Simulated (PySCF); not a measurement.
## Computed structure and properties of [Pb(CN)3]+

System: [Pb(CN)3]+ (singlet); start: template (D3h). Method: PySCF 2.14.0, RKS PBE0, Pb def2-SVP with ECP60, C def2-SVP, N def2-SVP; non-relativistic Hamiltonian with scalar-relativistic core potentials where named; density fitting; no spin-orbit coupling.

Input of the relaxation:

```python
mol = gto.M(atom='''
Pb    -0.00000     0.00000    -0.00000
C      2.18502    -0.00002    -0.00000
N      3.35499    -0.00003    -0.00000
C     -1.09250     1.89229    -0.00000
N     -1.67747     2.90552    -0.00000
C     -1.09252    -1.89227     0.00000
N     -1.67752    -2.90549     0.00000''',
    basis={'Pb': 'def2-SVP', 'C': 'def2-SVP', 'N': 'def2-SVP'},
    ecp={'Pb': 'def2-SVP'},
    charge=1, spin=0)
mf = dft.RKS(mol, xc='PBE0')
mf.grids.atom_grid = (50, 194)
mf = mf.density_fit()  # fitting sets: Pb def2-universal-JKFIT, C def2-universal-JKFIT, N def2-universal-JKFIT
mf.conv_tol = 1e-08; mf.max_cycle = 55
mf.kernel(dm0)  # dm0: converged density of the start geometry
# quasi-Newton relaxation in Cartesian coordinates to a largest gradient under 0.00045 Eh/bohr, steps kept in the point group
```

Run from Python with OMP_NUM_THREADS=2; the lines above give its settings. Where DIIS fails, smearing, a level shift and second-order steps follow.
It took 28 s on 2 threads of Arm Neoverse N1 (shared host), from the converged density of the start.

Course of the relaxation:

```
step  energy above end (eV)  largest force component within the symmetry (eV/Å)
   0                 0.1357                                               0.955
   1                 0.0295                                               1.178
   2                 0.0132                                               0.904
   3                 0.0000                                               0.018
   4                 0.0000                                               0.003
```

Relaxed geometry (D3h):

```xyz
7

Pb    0.0000    0.0000    0.0000
C     2.1076    0.0000    0.0000
N     3.2690    0.0000    0.0000
C    -1.0538    1.8252    0.0000
N    -1.6345    2.8311    0.0000
C    -1.0538   -1.8252    0.0000
N    -1.6345   -2.8310    0.0000
```

```tsv
contact	Å
Pb1–C2 (CN)	2.108
Pb1–C4 (CN)	2.108
Pb1–C6 (CN)	2.108
```

On the finer grid (75, 302):

- HOMO: -15.84 eV
- LUMO: -10.38 eV
- Dipole about the centre of mass: 0.00 D
- Set of Mulliken populations of Pb1 outside the core potential: s 3.25, p 7.42, d 10.15
- D3(BJ) dispersion energy (not in the energies): -0.185 eV

| atom | Mulliken (e) | Löwdin (e) | spin (e) |
| --- | --- | --- | --- |
| Pb1 | 1.19 | 1.11 | 0.00 |
| C2 | -0.23 | -0.17 | 0.00 |
| N3 | 0.16 | 0.14 | 0.00 |
| C4 | -0.23 | -0.17 | 0.00 |
| N5 | 0.16 | 0.14 | 0.00 |
| C6 | -0.23 | -0.17 | 0.00 |
| N7 | 0.16 | 0.14 | 0.00 |

On the grid (50, 194), as all that follows. Harmonic modes: a minimum within the noise of the softest modes; lowest 59 cm⁻¹ (negative: unstable), highest 2330 cm⁻¹, zero-point energy 0.612 eV.

Taking off one CN (charge -1, singlet; the rest: singlet) in vacuum, both parts rigid, costs 16.14 eV; the small basis without counterpoise inflates it. Most of it is the attraction of opposite charges; other ways to part are cheaper, and one spin state was tried for the rest.

Rigid scan of CN along the line from its metal:

| distance to C2 (Å) | energy (eV) |
| --- | --- |
| 1.81 | 1.172 |
| 1.91 | 0.445 |
| 2.01 | 0.096 |
| 2.11 | 0.000 |
| 2.21 | 0.072 |
| 2.31 | 0.251 |
| 2.51 | 0.775 |
| 2.81 | 1.653 |
| 3.21 | 2.638 |
| 3.71 | 3.451 |

One start shape was tried, so this needn't be the lowest isomer.
